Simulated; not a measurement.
The numbers below are computed, except where a source is named.
Task: Excited configurations of the curium ion Cm3+: one electron is placed in a higher orbital outside [Rn] 5f6. The ground configuration is [Rn] 5f7. Code: a radial shooting solver on a logarithmic mesh with Libxc functionals. Model: scalar-relativistic Kohn-Sham, PBE, spin-polarised, spherical densities, finite nucleus; open shells are filled with parallel spins first (spin-orbit coupling, left out, can overturn this in heavy ions); Fermi nuclear charge, rms radius 5.8153 fm. Excitation = E - E(ground); binding = E(ion) - E, where the ion is the core of charge +4; n* = 4/sqrt(2 binding) in atomic units, and the quantum defect is n - n*.

| outer orbital | excitation (eV) | binding (eV) | n* | quantum defect | eigenvalue (eV) | <r> (bohr) |
|---|---|---|---|---|---|---|
| 6d | 9.862 | 30.055 | 2.691 | 3.309 | -25.406 | 2.300 |
| 6f | 25.915 | 14.002 | 3.943 | 2.057 | -11.817 | 4.428 |
| 7s | 10.670 | 29.248 | 2.728 | 4.272 | -25.792 | 2.976 |
| 7p | 17.801 | 22.117 | 3.137 | 3.863 | -19.465 | 3.672 |
| 7d | 24.805 | 15.113 | 3.795 | 3.205 | -13.353 | 4.963 |

Estimate the row for 7f.

Result: excitation (eV) 30.662; binding (eV) 9.256; n* 4.850; quantum defect 2.150; eigenvalue (eV) -8.092; <r> (bohr) 7.641. The Delta-SCF ionisation energy is 39.918 eV (NIST Atomic Spectra Database: 37.7 eV, semi-empirical). Self-interaction in the functional shifts the binding energies and quantum defects, so they are the method's values and not measured ones. Open shells are spherical and high-spin; term and fine-structure splittings are not resolved. Spin-orbit splitting is averaged out at the scalar-relativistic level.

Run times: 8 timed runs behind this took 0.42 to 0.49 s of wall time each (median 0.43 s), on one thread (processor not recorded).
